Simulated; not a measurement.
Reactions of `COC([SiH3])=S`.

Calculated with an electronic-structure code (gas phase, PBE0-D4/def2-TZVP geometries, no zero-point term in ΔE). CCSD(T)/CBS adds triple-zeta CCSD(T) − MP2 to the extrapolated MP2 energy (def2 sets, frozen cores). This one scheme is used for every species. DFT in def2-TZVPP. B3LYP here is the variant with VWN-RPA as its local correlation; programs differ in this. For Br, Ga, Mg outer-core shells are correlated without core-valence functions, which leaves a few kJ/mol of doubt a bond. Scalar relativity is left out up to krypton. Each species was taken in one conformer, which may not be the lowest.

```
                                                                    reaction  PBE-D4 (kJ/mol)  HF/CBS(def2) (kJ/mol)  B3LYP-D4 (kJ/mol)  CCSD(T)/CBS(def2) (kJ/mol)
          `COC([SiH3])=S` + `[NH2][Mg][OH]` → `[NH2][Mg][O][SiH3]` + `COC=S`             -119                   -176               -136                        -139
        `COC([SiH3])=S` + `[CH3][AlH][OH]` → `[CH3][AlH][O][SiH3]` + `COC=S`             -103                   -164               -124                        -121
  `COC([SiH3])=S` + `[OH][Zn][O][SiH3]` → `[SiH3][O][Zn][O][SiH3]` + `COC=S`              -98                   -164               -119                        -120
                 `COC([SiH3])=S` + `CN[SiH3]` → `CN([SiH3])[SiH3]` + `COC=S`              -57                    -85                -68                         -69
`COC([SiH3])=S` + `[OH][Ga]([OH])[Br]` → `[OH][Ga]([Br])[O][SiH3]` + `COC=S`              -93                   -151               -114                        -112
                          `COC([SiH3])=S` + `C=O` → `O=CC([SiH3])=S` + CH₃OH              -12                    -30                -18                         -29
               `COC([SiH3])=S` + `N[SiH](N)O` → `N[SiH](N)O[SiH3]` + `COC=S`             -101                   -156               -122                        -118
```

Largest T1 diagnostic: 0.017, for `COC([SiH3])=S`.

Wall-clock times of runs on species here (4 to 13 atoms): PBE-D4/def2-TZVPP single point (17 runs), 0.4 to 7.5 s each on 2 to 4 threads, plus one NVIDIA H100 GPU for 2 of the runs; PBE0-D4/def2-TZVP vibrational analysis (15 runs), 4 s to 3.6 min each on 2 to 4 threads, plus one NVIDIA H100 GPU for 2 of the runs. They ran on various AMD EPYC, Arm Neoverse and Intel Xeon processors (where recorded). Some hosts and some GPUs were shared, so the times are rough. The program was a development build.
